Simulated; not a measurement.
All-electron atom: Am LVI in [Kr] 4d4 (the NIST ground configuration). Calculated with a radial shooting solver on a logarithmic mesh with Libxc functionals: scalar-relativistic Kohn-Sham, PBE, spin-unpolarised, spherical densities, point nucleus.

Unscreened Slater integrals over Kohn-Sham orbitals (eV).

integral    value
F0(4d,4d)  83.011
F2(4d,4d)  42.143
F4(4d,4d)  28.759
F0(4d,4p)  82.561
F2(4d,4p)  42.062
G1(4d,4p)  52.042
G3(4d,4p)  33.449
F0(4d,4s)  84.695
G2(4d,4s)  42.089
F0(4d,3d)  105.95
F2(4d,3d)  32.202
F4(4d,3d)  16.351
G0(4d,3d)  10.099
G2(4d,3d)  13.097
G4(4d,3d)  10.390
F0(4p,4p)  82.389
F2(4p,4p)  42.677
F0(4p,4s)  84.436
G1(4p,4s)  56.303
F0(4p,3d)  104.20
F2(4p,3d)  30.470
G1(4p,3d)  9.8001
G3(4p,3d)  9.9863
F0(4s,4s)  86.756
F0(4s,3d)  108.20
G2(4s,3d)  10.727
F0(3d,3d)  188.70
F2(3d,3d)  96.748
F4(3d,3d)  62.392

Derived for the open shells (J is the average intra-shell exchange parameter used in DFT+U). 4d: Racah B = F2/49 - 5 F4/441 = 0.5340 eV, C = 35 F4/441 = 2.282 eV, C/B = 4.27, F4/F2 = 0.682, J = (F2 + F4)/14 = 5.064 eV.

Cost: the run behind this took 0.21 s of wall time on one thread (processor not recorded).
